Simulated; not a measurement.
The structure below was handed to an optimiser as a first guess. H8O3Si3 (intended: SMILES O[Si](O)([SiH3])O[SiH3]), force-field geometry of the drawing.

```xyz
14

O     -1.3062    -1.1790    -1.8365
Si    -0.3839    -0.6071    -0.5066
O     -0.2916    -1.8556     0.6722
Si    -1.4399     1.1716     0.3571
O      1.1892    -0.1758    -1.0768
Si     2.2063     0.0595     0.2949
H     -1.2847    -0.4390    -2.4943
H     -1.2336    -2.0479     0.9093
H     -1.4547     2.2566    -0.6349
H     -2.8205     0.7958     0.6951
H     -0.7506     1.6226     1.5745
H      3.5496     0.4359    -0.1690
H      2.3239    -1.1844     1.0718
H      1.6966     1.1469     1.1431
```
Charge 0, spin multiplicity 1.

Method: PBE0/def2-TZVP, restricted as run.

After 63 energy evaluations the energy has fallen by 0.88 eV and the intended bonds are there. The end point (C1): minimum.

Final geometry:
```xyz
14

O     -1.1568    -1.1283    -1.7377
Si    -0.6201    -0.5372    -0.3035
O     -0.8955    -1.6888     0.8227
Si    -1.7480     1.3891     0.3892
O      0.9713    -0.2084    -0.4828
Si     2.4179    -0.0180     0.2632
H     -0.7344    -0.7994    -2.5326
H     -0.8442    -2.6048     0.5406
H     -1.5624     2.4662    -0.6227
H     -3.2035     1.1257     0.5387
H     -1.2092     1.8750     1.6885
H      3.3882     0.4792    -0.7428
H      2.8916    -1.3159     0.8081
H      2.3049     0.9657     1.3710
```

Bonds are judged by distance (1.2 times the sum of covalent radii, 1.32 for bridging hydrogen, 1.5 where pieces are held stiffly; atoms across a flat four-ring of two O, N, S or halogen bridges, and doubly bridged s-block atoms, are not joined).

The first relaxation and Hessian took around 40 core-minutes (rough).
